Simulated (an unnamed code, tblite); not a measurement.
Removing and adding an electron: trans-NiI2(SMe2)2 (C₄H₁₂I₂NiS₂). Total charge 0; singlet. Geometry: PBE-D4/def2-SVP. The unnamed code, gas phase; energy differences of separate SCF runs; the oxidised species was run as a doublet alone; the reduced species was run as a doublet alone.

```csv
atom,x (Å),y (Å),z (Å)
Ni1,-0.077,-0.044,0.054
I2,1.449,1.041,1.746
S3,1.269,-1.755,-0.372
C4,0.739,-2.926,0.922
C5,3.019,-1.566,0.121
H6,0.856,-2.461,1.920
H7,1.346,-3.850,0.844
H8,-0.325,-3.152,0.723
H9,3.119,-1.285,1.185
H10,3.523,-2.527,-0.104
H11,3.444,-0.763,-0.508
I12,-1.681,-1.227,-1.491
S13,-1.371,1.726,0.396
C14,-3.064,1.673,-0.290
C15,-0.626,2.867,-0.819
H16,-3.068,1.402,-1.361
H17,-3.513,2.672,-0.115
H18,-3.619,0.905,0.280
H19,-0.658,2.416,-1.829
H20,-1.182,3.826,-0.801
H21,0.420,3.027,-0.500
```

In the def2 sets I takes a core potential; there is no spin–orbit coupling. The xTB rows come from tblite. LC-ωPBE has ω = 0.4 bohr⁻¹. B3LYP takes the VWN-RPA correlation. Single mean-field runs in def2-TZVP are fitted with def2-universal-jkfit. The order of the spin states hangs on the level: the triplet lies 0.16 eV below the singlet at PBE0-D4/def2-TZVP, but 0.37 eV above it at PBE-D4/def2-TZVP.

```
            level  −HOMO (eV)  vertical IE (eV)  −LUMO (eV)  vertical EA (eV)  HOMO–LUMO gap (eV)  IE − EA (eV)                                                                remarks
         GFN2-xTB       10.29             12.56        9.21              6.92                1.07          5.64                                                                      –
 PBE-D4/def2-TZVP        4.70              7.13        3.60              1.53                1.10          5.60  HOMO above zero (-1 doublet), restricted SCF unstable in HF (singlet)
PBE0-D4/def2-TZVP        6.34              7.48        2.61              1.92                3.73          5.56                                restricted SCF unstable in HF (singlet)
LC-ωPBE/def2-TZVP        8.84              8.03        0.82              2.07                8.01          5.96                                restricted SCF unstable in HF (singlet)
```

(1) Estimate the rows for GFN1-xTB, r2SCAN-D4/def2-TZVP, B3LYP-D4/def2-TZVP.

Results:

(1) 
```csv
level,−HOMO (eV),vertical IE (eV),−LUMO (eV),vertical EA (eV),HOMO–LUMO gap (eV),IE − EA (eV),remarks
GFN1-xTB,9.50,12.28,8.29,5.59,1.21,6.69,–
r2SCAN-D4/def2-TZVP,4.98,7.19,3.56,1.66,1.42,5.53,"HOMO above zero (-1 doublet), restricted SCF unstable in HF (singlet)"
B3LYP-D4/def2-TZVP,6.04,7.52,2.83,1.85,3.21,5.67,restricted SCF unstable in HF (singlet)
```

Relaxing the oxidised species (PBE-D4/def2-SVP) changes its energy by -0.07 eV at PBE-D4/def2-TZVP, so the adiabatic ionisation energy to this nearest minimum is 7.07 eV. At PBE0-D4/def2-TZVP it is 7.39 eV.  Relaxing the reduced species (PBE-D4/def2-SVP) changes its energy by -0.45 eV at PBE-D4/def2-TZVP, so the adiabatic electron affinity to this nearest minimum is 1.98 eV. At PBE0-D4/def2-TZVP it is 2.42 eV.  Run but left out: PBE-QIDH/def2-TZVP (singlet: restricted singlet, unstable towards broken spin symmetry).   A HOMO above zero means that the electron is unbound at that level or that self-interaction error raises the level; the energy of removing that electron tells which. Raw xTB energy differences between charge states are shifted by several eV; the methods need an empirical correction for them. Sets without diffuse functions give affinities that are too small.

Wall times with 21 atoms in the input: B3LYP-D4/def2-TZVP single point in the unnamed code (3 runs), 3.9 to 8 s each on one NVIDIA H100 GPU, with 2 threads; LC-wPBE/def2-TZVP single point in the unnamed code (3 runs), 5 to 8 s each on one NVIDIA H100 GPU, with 2 threads; PBE-D4/def2-TZVP single point in the unnamed code (5 runs), 2.3 to 8 s each on one NVIDIA H100 GPU, with 2 threads; r2SCAN-D4/def2-TZVP single point in the unnamed code (3 runs), 3.9 to 6 s each on one NVIDIA H100 GPU, with 2 threads; PBE0-D4/def2-TZVP single point in the unnamed code (3 runs), 4.4 to 12 s each on one NVIDIA H100 GPU, with 2 threads. They ran on 2 threads of AMD EPYC 7R13, plus one NVIDIA H100 GPU. The times give a sense of scale, and aren't a controlled comparison. The hosts and some GPUs were shared with other jobs. The unnamed code was a development build.
